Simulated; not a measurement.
Values are calculated unless marked as measured or tabulated.
Problem. These are the eigenvalues of the occupied orbitals of an atom or ion with whole-number occupations (hartree). Level of theory: scalar-relativistic Kohn-Sham, PBE, spin-unpolarised, spherical densities, finite nucleus; Fermi nuclear charge, rms radius of each element as measured or else 0.836 A^(1/3) + 0.57 fm (a radial shooting solver on a logarithmic mesh with Libxc functionals).

1s: -5239.499
2s: -1012.909
2p: -814.3891
3s: -262.7498
3p: -208.6706
3d: -167.6201
4s: -70.42089
4p: -52.81574
4d: -37.17441
4f: -21.35575
5s: -16.55222
5p: -10.90836
5d: -5.55742
6s: -2.74130
6p: -1.45688
5f: -0.72401

Which element is it, and in what charge state? The configuration may be excited.

Solution. Z = 100, fermium, charge +2: Fm2+ in [Rn] 5f12. The list shows which subshells hold electrons but not how many an open one holds; the 1s level, -5239.5 hartree, gives Z - s = 102.4 by -(Z - s)^2/2, which with screening and relativity narrows Z to a few neighbours, and the depths of the outer levels then fix element, charge and occupations together.

Cost: the run behind this took 0.21 s of wall time on one thread of Arm Neoverse V2. The host was shared, so the time is rough.
